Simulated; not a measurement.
CH7N2OSc (`C[O][Sc]([NH2])[NH2]`), charge 0, multiplicity 1.

**Question.** Give a relaxed structure at PBE0-D4/def2-TZVP. (Best estimate.)

**Answer.** The program gave:
```xyz
12

C    -1.692   -1.846    0.317
O    -0.758   -0.840    0.144
Sc    0.490    0.531   -0.092
N     0.149    2.002   -1.397
N     2.187    0.548    0.960
H    -1.367   -2.776   -0.168
H    -2.663   -1.568   -0.114
H    -1.849   -2.065    1.381
H     0.764    2.783   -1.589
H    -0.663    2.115   -1.991
H     2.917    1.247    0.901
H     2.484   -0.131    1.648
```
This is one stationary point; other conformers may exist.

Wall-clock times of runs on this molecule (12 atoms): PBE0-D4/def2-TZVP relaxation, 34 s; PBE0-D4/def2-TZVP vibrational analysis, 3.5 min. They ran on 4 threads of AMD EPYC 7R43. The hosts were shared, and the program was a development build.
